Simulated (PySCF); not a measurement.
Fill in the blanks.

Compound: CH₁₂O₂Si₄.
Atom-mapped SMILES: `[SiH3:1][CH2:2][SiH2:3][O:4][SiH2:5][O:6][SiH3:7]` (hydrogens: H8, H9, H10 on Si1; H11, H12 on C2; H13, H14 on Si3; H15, H16 on Si5; H17, H18, H19 on Si7)

Conformer (atom-mapped SMILES and torsion angles): `[SiH3:1][CH2:2][SiH2:3][O:4][SiH2:5][O:6][SiH3:7]`: Si1–C2–Si3–O4 54°, C2–Si3–O4–Si5 -156°, Si3–O4–Si5–O6 -15°, O4–Si5–O6–Si7 -7°.

| property | level | value |
| --- | --- | --- |
| point group of the GFN2-xTB geometry | GFN2-xTB | ? |
| rotational constants A, B, C of the GFN2-xTB geometry | GFN2-xTB | 2.487, 0.501, 0.455 GHz |
| dipole moment | PBE0/pcSseg-1 | 1.03 D |
| HOMO energy | PBE0/pcSseg-1 | ? |
| LUMO energy | PBE0/pcSseg-1 | ? |
| 13C chemical shifts (computed TMS as zero) by class | GIAO PBE0/pcSseg-1 | ? |
| 1H chemical shifts (computed TMS as zero) by class | GIAO PBE0/pcSseg-1 | 5.39 (H13/H14), 5.23 (H17/H18/H19), 4.92 (H15/H16), 4.08 (H8/H9/H10), -0.06 (H11/H12) ppm |
| isotropic shieldings of nuclei other than C and H, by class | GIAO PBE0/pcSseg-1 | ? |

Gas-phase values; electronic properties from PySCF, density fitting. The structure is a single GFN2-xTB conformer in the gas phase; no vibrational or solvent corrections. NMR classes are plain means over equivalent atoms (diastereotopic ones count apart unless rotation or inversion swaps them), as if these changed places fast; in this geometry the members of some classes differ.

(1) The point group of the GFN2-xTB geometry?

(2) Give the isotropic shieldings of nuclei other than C and H, by class.

(3) The HOMO energy?

(4) The LUMO energy?

(5) The 13C chemical shifts (computed TMS as zero) by class?

Results:

(1) C1.

(2) 273 (O4), 294 (O6), 374 (Si3), 393 (Si7), 395 (Si5), 425 (Si1) ppm.

(3) -8.34 eV.

(4) 0.15 eV.

(5) -5.8 (C2) ppm.

A dipole of 1.03 D is allowed in C1, and pure rotational transitions are dipole-allowed. The rotational constants make it an asymmetric top with κ = (2B − A − C)/(A − C) = -0.95, nearer the prolate limit (−1). In atomic units the dipole is 0.41 e·bohr (1 au = 2.5417 D). With B = h/(8π²I), that is 505.379 GHz u Å² over I, the principal moments of inertia are 203.2, 1008.0 and 1110.9 u Å² (most abundant isotopes).

For the NMR shielding job (PBE0/pcSseg-1), time: 46 s wall; peak memory 0.93 GiB. Hardware: an Arm Neoverse V2 with one thread, shared host.
